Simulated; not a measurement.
All-electron atom: Np46+ in [Kr] 4d10 4f1. Method: scalar-relativistic Kohn-Sham, r2SCAN, spin-polarised, spherical densities, finite nucleus; open shells are filled with parallel spins first (spin-orbit coupling, left out, can overturn this in heavy ions); meta-GGA in the generalised Kohn-Sham scheme; Fermi nuclear charge, rms radius 5.7436 fm; computed with a radial shooting solver on a logarithmic mesh with Libxc functionals.

Normalised radial functions P(r) = r R(r), r in bohr:

r,4p up,4f down
0.001013,0.0128,0.0000
0.001487,0.0235,0.0000
0.002183,0.0432,0.0000
0.003179,0.0777,0.0000
0.004668,0.1393,0.0000
0.006853,0.2433,0.0001
0.009981,0.4019,0.0005
0.01465,0.6230,0.0020
0.02151,0.8503,0.0077
0.03133,0.9201,0.0271
0.046,0.5645,0.0901
0.06753,-0.3504,0.2653
0.09836,-1.2337,0.6508
0.1444,-0.8408,1.2983
0.212,1.0476,1.9059
0.3088,2.1227,1.8566
0.4533,1.1947,1.0120
0.6656,0.2066,0.2368
0.9694,0.0083,0.0170
1.423,0.0000,0.0002

4p up: eigenvalue -2958.6 eV, 2 radial nodes at r = 0.0595, 0.174 bohr, <r> = 0.314 bohr, 90 % of the charge inside 0.449 bohr. 4f down (empty): eigenvalue -2257.6 eV, 0 radial nodes, <r> = 0.292 bohr, 90 % of the charge inside 0.435 bohr.

Timing: the calculation behind this took 0.19 s (wall time) on one thread (processor not recorded).
